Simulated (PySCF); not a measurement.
Potential energy curve for H₅NSi, SMILES N[SiH3]. The Si1–N5 bond (Si1 also carries H, H, H; N5 carries H, H) is pulled apart rigidly from the PBE0/def2-TZVP optimised geometry.

Level of theory: CCSD(T) on UHF/cc-pVDZ, 6 core orbitals frozen in PySCF.

Question: Relative to R = 1.76 Å, what are the energies at R = 1.63, 1.69, 1.98, 2.61 Å?

Answer: 5.6 kcal/mol at 1.63 Å, 1.3 kcal/mol at 1.69 Å, 11.4 kcal/mol at 1.98 Å, 73.0 kcal/mol at 2.61 Å.

The unrestricted determinant behind UCCSD(T) is spin-contaminated at 2.61 to 6.05 Å (<S²> up to 1.0, against 0.00 for a pure singlet).
